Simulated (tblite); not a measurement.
CH₉ClSi₃.
Bonds: C1–Si2, Si2–Si3, Si3–Si4, Si4–Cl5. Hydrogens: H6, H7, H8 on C1; H9, H10 on Si2; H11, H12 on Si3; H13, H14 on Si4.

Computed with GFN2-xTB (tblite), gas phase: L-BFGS steps from a force-field or distance-geometry start until the largest atomic force falls under 0.01 eV/Å.

Step 85: E = -448.6229 eV
```
atom  x, y, z in Å  |  force x, y, z in eV/Å
C1     -1.8090    0.7082    0.6685    0.026   0.081   0.066
Si2    -1.4232   -0.7540   -0.4819   -0.014  -0.021  -0.035
Si3     0.8155   -0.6298   -1.1087   -0.029   0.043   0.034
Si4     2.2226    0.4187    0.4043   -0.068   0.009  -0.171
Cl5     2.1561   -0.5775    2.1604   -0.017  -0.125   0.223
H6     -1.0688    0.7731    1.4669   -0.113   0.036  -0.054
H7     -2.7893    0.6161    1.1333    0.095   0.007  -0.049
H8     -1.7936    1.6514    0.1210    0.017  -0.099   0.095
H9     -1.7587   -1.9998    0.2236    0.011   0.015  -0.005
H10    -2.3521   -0.6653   -1.6190    0.000  -0.031  -0.008
H11     1.3578   -1.9583   -1.4239   -0.001  -0.054  -0.018
H12     0.9727    0.1132   -2.3675   -0.003   0.011  -0.062
H13     1.8332    1.7854    0.7262   -0.087   0.164   0.039
H14     3.6365    0.5180    0.0745    0.183  -0.034  -0.055
```

Step 86: E = -448.6286 eV
```
atom  x, y, z in Å  |  force x, y, z in eV/Å
C1     -1.7947    0.7016    0.6687    0.015  -0.030  -0.044
Si2    -1.4229   -0.7680   -0.4775    0.012   0.021  -0.004
Si3     0.8125   -0.6262   -1.1101    0.002   0.012   0.005
Si4     2.2240    0.4256    0.4036    0.009  -0.046  -0.047
Cl5     2.1499   -0.5664    2.1798   -0.008  -0.022   0.027
H6     -1.0848    0.7558    1.4868    0.047  -0.014   0.073
H7     -2.7861    0.6378    1.1005   -0.080  -0.007   0.023
H8     -1.7357    1.6374    0.1233    0.001   0.076  -0.021
H9     -1.7679   -2.0070    0.2340    0.015   0.003  -0.007
H10    -2.3481   -0.6783   -1.6176   -0.012  -0.028   0.002
H11     1.3299   -1.9613   -1.4507    0.023   0.005   0.003
H12     0.9547    0.1306   -2.3664    0.001  -0.014  -0.016
H13     1.8206    1.7937    0.7223   -0.046   0.085   0.018
H14     3.6482    0.5241    0.0811    0.021  -0.039  -0.012
```

Step 87: E = -448.6295 eV
```
atom  x, y, z in Å  |  force x, y, z in eV/Å
C1     -1.7911    0.6987    0.6707    0.010  -0.006  -0.018
Si2    -1.4217   -0.7707   -0.4764    0.007   0.016  -0.010
Si3     0.8119   -0.6227   -1.1149   -0.001   0.013   0.006
Si4     2.2218    0.4244    0.4029    0.008  -0.006  -0.024
Cl5     2.1118   -0.5511    2.1884   -0.005  -0.005   0.007
H6     -1.0723    0.7564    1.4827    0.012  -0.007   0.039
H7     -2.7792    0.6312    1.1128   -0.038  -0.005   0.006
H8     -1.7417    1.6348    0.1223    0.001   0.040   0.007
H9     -1.7625   -2.0117    0.2339    0.018   0.005  -0.004
H10    -2.3523   -0.6831   -1.6124   -0.009  -0.026   0.000
H11     1.3372   -1.9533   -1.4625    0.016   0.007   0.000
H12     0.9500    0.1433   -2.3662    0.002  -0.019  -0.016
H13     1.8363    1.8051    0.7023   -0.031   0.032   0.012
H14     3.6513    0.4981    0.0944    0.010  -0.040  -0.004
```

Step 88: E = -448.6301 eV
```
atom  x, y, z in Å  |  force x, y, z in eV/Å
C1     -1.7807    0.6916    0.6748   -0.007   0.009   0.017
Si2    -1.4196   -0.7795   -0.4731   -0.005   0.009  -0.019
Si3     0.8096   -0.6151   -1.1269   -0.005   0.018   0.003
Si4     2.2147    0.4253    0.3989    0.051   0.043   0.021
Cl5     2.0242   -0.5140    2.2023    0.005   0.028  -0.036
H6     -1.0511    0.7489    1.4790   -0.023   0.005   0.007
H7     -2.7649    0.6250    1.1300    0.015  -0.006  -0.021
H8     -1.7385    1.6279    0.1238    0.006   0.006   0.031
H9     -1.7510   -2.0232    0.2371    0.027   0.012   0.002
H10    -2.3640   -0.6983   -1.5984    0.000  -0.021  -0.004
H11     1.3562   -1.9338   -1.4898   -0.004   0.021  -0.005
H12     0.9359    0.1743   -2.3656    0.002  -0.037  -0.015
H13     1.8721    1.8298    0.6599   -0.010  -0.052   0.004
H14     3.6566    0.4406    0.1258   -0.051  -0.035   0.014
```

Problem. Estimate the geometry and energy of step 89. (The exact step hangs on the optimiser's Hessian estimate; all steps are aligned on step 88, rigid shifts and turns removed.)

Solution. E = -448.6307 eV, largest force 0.042 eV/Å
```
atom  x, y, z in Å  |  force x, y, z in eV/Å
C1     -1.7823    0.6943    0.6737   -0.006   0.022   0.013
Si2    -1.4196   -0.7773   -0.4731   -0.004   0.007  -0.016
Si3     0.8103   -0.6174   -1.1240   -0.009   0.019   0.004
Si4     2.2153    0.4280    0.3983    0.004   0.025  -0.005
Cl5     2.0524   -0.5268    2.1914   -0.004  -0.004   0.016
H6     -1.0632    0.7451    1.4883   -0.031   0.000  -0.006
H7     -2.7734    0.6333    1.1146    0.020  -0.001  -0.016
H8     -1.7257    1.6316    0.1249    0.002  -0.008   0.041
H9     -1.7543   -2.0202    0.2365    0.026   0.009   0.006
H10    -2.3621   -0.6978   -1.6001    0.000  -0.016  -0.006
H11     1.3536   -1.9396   -1.4784    0.000   0.018  -0.006
H12     0.9371    0.1636   -2.3676    0.004  -0.032  -0.019
H13     1.8604    1.8232    0.6792   -0.021  -0.009   0.000
H14     3.6509    0.4595    0.1140    0.017  -0.030  -0.006
```

The energy changes by -0.0006 eV. The first-order estimate −F·Δx gives -0.0011 eV and the mean of the old and new forces, exact on a quadratic surface, -0.0006 eV. The step makes an angle of 82° with the force vector and moves no atom by more than 0.033 Å.

The cost below is that of the whole relaxation. The run took 1.9 s of wall time on Arm Neoverse N1, one thread (shared host).
